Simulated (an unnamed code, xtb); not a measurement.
One start relaxed at several levels (xtb for GFN2-xTB, else the unnamed code in def2-TZVP; the unnamed code runs restricted): C2H6Cl2Si2, drawn as C=[SiH]C[SiH](Cl)Cl.

```xyz
12

Si     0.4578    -0.5011     1.2284
Cl     0.2411     2.8626    -0.5049
Cl     0.2428     1.0811    -3.4187
Si    -0.1699     0.9985    -1.3682
C      0.8950    -0.3195    -0.5791
C     -1.0805    -0.9755     1.6785
H      1.4738    -0.2348     2.2568
H     -1.5895     0.6678    -1.1732
H      1.9628    -0.0341    -0.6736
H      0.7256    -1.2867    -1.0951
H     -1.3291    -1.0825     2.7285
H     -1.8298    -1.1758     0.9206
```
Charge 0, spin multiplicity 1.

Bonds are judged by distance (1.2 times the sum of covalent radii, 1.32 for bridging hydrogen, 1.5 where pieces are held stiffly; atoms across a flat four-ring of two O, N, S or halogen bridges, and doubly bridged s-block atoms, are not joined).

| level | first stationary point | lowering from it (kcal/mol) | final structure | point group | Cl–Si bonds (Å) | C–Si bonds (Å) | C–H bonds (Å) | lowest mode (cm⁻¹) | rough cost (core-s, shared machine) |
|---|---|---|---|---|---|---|---|---|---|
| GFN2-xTB | very flat minimum (lowest mode 18 cm⁻¹; its symmetry is not resolved) | 0.0 | same bonds | C1 | 2.025 to 2.026 | 1.750 to 1.905 | 1.075 to 1.093 | 18 | - |
| PBE | minimum | 0.0 | same bonds | C1 | 2.066 | 1.712 to 1.879 | 1.091 to 1.102 | 33 | 600 |
| PBE0 | minimum | 0.0 | same bonds | C1 | ? | ? | ? | 33 | 2000 |

Question: Estimate the withheld PBE0 entries.

Answer: 
- PBE0, Cl–Si bonds (Å): 2.049
- PBE0, C–Si bonds (Å): 1.698 to 1.867
- PBE0, C–H bonds (Å): 1.084 to 1.095
